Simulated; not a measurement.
Basis sets compared for Ru(C5H4Me)(CO)2(SH) (C8H8O2RuS). Charge 0, multiplicity 1. Geometry PBE-D4/def2-SVP. The program on 2 threads of AMD EPYC 7R13 on a shared host and a share (18 GiB) of an NVIDIA H100 80GB HBM3; times are rough, and most runs start from earlier orbitals.

| atom | x (Å) | y (Å) | z (Å) |
| --- | --- | --- | --- |
| Ru1 | 0.442 | -0.612 | 0.607 |
| C2 | -0.618 | 0.835 | -0.891 |
| C3 | -1.366 | 2.080 | -0.534 |
| C4 | 0.786 | 0.746 | -1.199 |
| C5 | 1.087 | -0.624 | -1.539 |
| C6 | -0.121 | -1.386 | -1.421 |
| C7 | -1.174 | -0.482 | -1.016 |
| H8 | -2.276 | 1.849 | 0.050 |
| H9 | -1.673 | 2.610 | -1.459 |
| H10 | -0.739 | 2.770 | 0.063 |
| H11 | 1.492 | 1.585 | -1.198 |
| H12 | 2.065 | -1.011 | -1.852 |
| H13 | -0.235 | -2.455 | -1.635 |
| H14 | -2.225 | -0.746 | -0.846 |
| C15 | 2.126 | -0.743 | 1.372 |
| O16 | 3.198 | -0.817 | 1.820 |
| C17 | -0.194 | -2.014 | 1.645 |
| O18 | -0.617 | -2.903 | 2.265 |
| S19 | -0.217 | 0.964 | 2.322 |
| H20 | 0.258 | 0.356 | 3.446 |

In the def2 sets Ru takes a core potential; there is no spin–orbit coupling. Single mean-field runs in def2-TZVP are fitted with def2-universal-jkfit.

Binding counts from free atoms (Ru quintet, C triplet, H doublet, O triplet, S triplet) in the same basis, without a counterpoise term.

| level | functions | energy (Eh) | HOMO (eV) | LUMO (eV) | binding per atom (eV) | wall time |
| --- | --- | --- | --- | --- | --- | --- |
| PBE-D4/def2-SVP | 229 | -952.2151 | -4.40 | -2.13 | 5.16 | 7 s |
| PBE0-D4/def2-SVP | 229 | -952.2027 | -5.55 | -1.21 | 4.98 | 6 s |

Estimate the rows for PBE-D4/def2-TZVP (with forces), PBE0-D4/def2-TZVP.


| level | functions | energy (Eh) | HOMO (eV) | LUMO (eV) | binding per atom (eV) | wall time |
| --- | --- | --- | --- | --- | --- | --- |
| PBE-D4/def2-TZVP (with forces) | 435 | -952.8878 | -4.60 | -2.29 | 5.10 | 6.5 s |
| PBE0-D4/def2-TZVP | 435 | -952.8713 | -5.71 | -1.32 | 4.92 | 4.5 s |
